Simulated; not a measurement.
The numbers below are computed, except where a source is named.
All-electron atom: V9+ in [Ne] 3s2 3p2 (the NIST ground configuration).

Level of theory: scalar-relativistic Kohn-Sham, LDA (Slater exchange, Perdew-Wang correlation), spin-polarised, spherical densities, finite nucleus; open shells are filled with parallel spins first; Fermi nuclear charge, rms radius 3.6002 fm (a radial shooting solver on a logarithmic mesh with Libxc functionals).

Energy parts (eV):
| part | energy |
|---|---|
| total | -24950.434 |
| kinetic | 25184.193 |
| electron-nucleus | -56479.107 |
| Hartree | 7354.883 |
| exchange-correlation | -1010.403 |

Orbitals (lengths in bohr, moments of r in powers of bohr; r(90%) holds 90 % of the orbital's charge):
1s up: occ. 1; eigenvalue (eV) -5566.101; <r^4> 0.00009123; <r^2> 0.005957; <r> 0.06656; r(90%) 0.119
1s down: occ. 1; eigenvalue (eV) -5564.858; <r^4> 0.00009119; <r^2> 0.005955; <r> 0.06655; r(90%) 0.119
2s up: occ. 1; eigenvalue (eV) -807.6144; <r^4> 0.02165; <r^2> 0.1114; <r> 0.3072; r(90%) 0.476
2s down: occ. 1; eigenvalue (eV) -806.3355; <r^4> 0.02150; <r^2> 0.1111; <r> 0.3069; r(90%) 0.476
2p up: occ. 3; eigenvalue (eV) -710.8640; <r^4> 0.01688; <r^2> 0.09112; <r> 0.2722; r(90%) 0.447
2p down: occ. 3; eigenvalue (eV) -709.3192; <r^4> 0.01676; <r^2> 0.09091; <r> 0.2720; r(90%) 0.446
3s up: occ. 1; eigenvalue (eV) -244.7990; <r^4> 0.9533; <r^2> 0.7993; <r> 0.8383; r(90%) 1.22
3s down: occ. 1; eigenvalue (eV) -239.6852; <r^4> 0.9743; <r^2> 0.8064; <r> 0.8416; r(90%) 1.23
3p up: occ. 2; eigenvalue (eV) -216.9275; <r^4> 1.054; <r^2> 0.8256; <r> 0.8466; r(90%) 1.26
3p down: occ. 0; eigenvalue (eV) -211.8998; <r^4> 1.084; <r^2> 0.8351; <r> 0.8509; r(90%) 1.27

The highest occupied level is 3p up at -216.93 eV. For comparison, the ionisation energy in NIST's Atomic Spectra Database is 230.5 eV (semi-empirical). In exact Kohn-Sham theory the highest level is minus the ionisation energy, but local and semilocal functionals leave it too shallow, through self-interaction and a potential that decays too fast; potentials with the right tail come closer.

The calculation behind this needed 0.12 s (wall time) on one thread (processor not recorded).
